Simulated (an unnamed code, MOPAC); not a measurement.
System: C2HClF3, charge 0, multiplicity 2. SMILES: FC(F)(F)[CH]Cl

Atoms: C1, C2, F3, F4, F5, Cl6, H7. Bonds: C1-C2, C1-Cl6, C1-H7, C2-F3, C2-F4, C2-F5.

Bond lengths (Å) and angles (degrees) optimised at PM6 with MOPAC; PM7 with MOPAC; MNDO with MOPAC; HF/STO-3G with the unnamed code; HF/6-31G* with the unnamed code; B3LYP/6-31G* with the unnamed code, each started from the B3LYP-D3(BJ)/def2-TZVP structure (unnamed code) of the last column. A row stands for all coordinates that are equal there; 8 of 13 kinds are shown. 6-31G* holds six Cartesian d functions. No wavenumbers were computed at MNDO, HF/STO-3G, so these may be saddle points.

```
coordinate    PM6    PM7   MNDO       HF/STO-3G       HF/6-31G*    B3LYP/6-31G*  B3LYP-D3(BJ)/def2-TZVP
----------  -----  -----  -----  --------------  --------------  --------------  ----------------------
C1-C2       1.481  1.481  1.545           1.559           1.492           1.490                   1.485
C1-Cl6      1.651  1.642  1.713           1.770           1.704           1.704                   1.685
C1-H7       1.081  1.074  1.082           1.089           1.070           1.082                   1.077
C2-F3       1.343  1.334  1.356  1.371 to 1.375  1.317 to 1.322  1.346 to 1.354                   1.350
C2-F4       1.340  1.332  1.358           1.373           1.320           1.348                   1.346
C2-C1-Cl6   116.0  116.9  121.7           117.2           119.0           119.7                   119.8
C1-C2-F3    113.2  113.5  112.9           111.2           112.1  112.3 to 112.5                   112.6
C1-C2-F4    115.8  114.4  111.3           109.4           109.1           109.0                   109.4
```

A range marks coordinates that this level makes unequal.

Mean signed difference of all 6 bond lengths from B3LYP-D3(BJ)/def2-TZVP: PM6 -0.009 Å, PM7 -0.016 Å, MNDO 0.020 Å, HF/STO-3G 0.041 Å, HF/6-31G* -0.011 Å, B3LYP/6-31G* 0.005 Å.
